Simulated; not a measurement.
The numbers below are computed, except where a source is named.
All-electron atom: Ni27+ in 1s1. Level of theory: non-relativistic Kohn-Sham, PW91, spin-polarised, spherical densities, point nucleus; open shells are filled with parallel spins first (a radial shooting solver on a logarithmic mesh with Libxc functionals).

Radial electron density D(r) = 4 pi r^2 rho(r):

r (bohr)  D(r) (e/bohr)
0.002603         0.5150
0.00303          0.6814
0.003528         0.8980
0.004107          1.178
0.004781          1.538
0.005566          1.994
0.006479          2.567
0.007543          3.278
0.008781          4.144
0.01022           5.181
0.0119            6.390
0.01374           7.686
0.016             9.178
0.01863           10.73
0.02169           12.26
0.02525           13.60
0.02939           14.62
0.03421           15.12
0.03983           14.95
0.04637           14.05
0.05398           12.43
0.06284           10.26
0.07316           7.809
0.08449           5.526
0.09836           3.450
0.1145            1.897
0.1333           0.9011
0.1552           0.3606
0.1807           0.1181
0.2103          0.03058

D(r) has 1 maximum, at r = 0.0356 bohr.

The calculation behind this took 0.04 s of wall time on one thread (processor not recorded).
